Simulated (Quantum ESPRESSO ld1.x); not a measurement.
Ac1.25+, 87.75 electrons, occupied as [Xe] 4f14 5d10 6s1.75 6p6 7s2 (fractional occupations, a model configuration).

Method: non-relativistic Kohn-Sham, PBE, spin-unpolarised, spherical densities, point nucleus; relativity is left out, which matters for an element this heavy; computed with ld1.x of Quantum ESPRESSO 7.5.

Energy parts (Ry):
| part | energy |
|---|---|
| total | -47450.977 |
| kinetic | 47441.094 |
| electron-nucleus | -112525.635 |
| Hartree | 18457.596 |
| exchange-correlation | -824.031 |

Orbitals (lengths in bohr, moments of r in powers of bohr; r(max) is where P^2 peaks):
orbital  occ.  eigenvalue (Ry)  r(max)       <r^4>
1s          2       -6891.2714   0.011   3.748e-07
2s          2       -1186.5985   0.061  0.00005901
2p          6       -1146.5645   0.047  0.00003666
3s          2        -295.5518   0.165    0.001921
3p          6        -276.1344   0.155    0.001673
3d         10        -239.8717   0.121    0.001078
4s          2         -73.1986   0.362     0.03835
4p          6         -64.3650   0.359     0.03984
4d         10         -47.9406   0.348     0.04255
4f         14         -25.3189   0.299     0.04725
5s          2         -16.2203   0.755      0.7233
5p          6         -12.9149   0.786      0.8978
5d         10          -7.2171   0.852       1.589
6s       1.75          -3.1132    1.64       17.67
6p          6          -2.1915    1.79       28.70
7s          2          -0.7341    3.86       529.9

The highest occupied level is 7s at -9.989 eV. Virial ratio -V/T = 2.00021. The density falls to 0.001 e/bohr^3 at r = 5.32 bohr. Summed over all electrons, <r^2> = 93.82 bohr^2, which gives a Langevin (diamagnetic) susceptibility term of -74.3 x 10^-6 cm^3/mol.

Timing: the run behind this took 0.76 s of wall time on one thread (processor not recorded).
